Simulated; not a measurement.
Question: Valence configurations of U+ (all share [Rn]). All-electron calculation, scalar-relativistic Kohn-Sham, PBE, spin-polarised, spherical densities, finite nucleus; open shells are filled with parallel spins first (spin-orbit coupling, left out, can overturn this in heavy ions); Fermi nuclear charge, rms radius 5.8571 fm. Program: a radial shooting solver on a logarithmic mesh with Libxc functionals. Order these by energy: 5f1 6d1 7s2 7p1; 5f3 7s2; 5f3 6d0.5 7s1.5; 5f3 6d2; 5f2 7s2 7p1; 5f3 6d1 7s1; 5f5; 5f1 7s2 7p2; 5f3 7p2; 5f2 6d1 7s2.

Answer: From the lowest, in eV above it: 5f3 7s2 0.000; 5f3 6d0.5 7s1.5 0.272; 5f3 6d1 7s1 0.327; 5f3 6d2 1.719; 5f5 2.298; 5f2 6d1 7s2 3.411; 5f2 7s2 7p1 7.773; 5f3 7p2 7.793; 5f1 6d1 7s2 7p1 14.250; 5f1 7s2 7p2 20.279. NIST lists [Rn] 5f3 7s2 as the ground configuration; this level of theory agrees among the configurations tried. The energies are those of spherical high-spin densities, not of single terms.

Time and hardware: 10 timed runs behind this needed 0.33 to 0.38 s of wall time each (median 0.36 s), on one thread (processor not recorded).
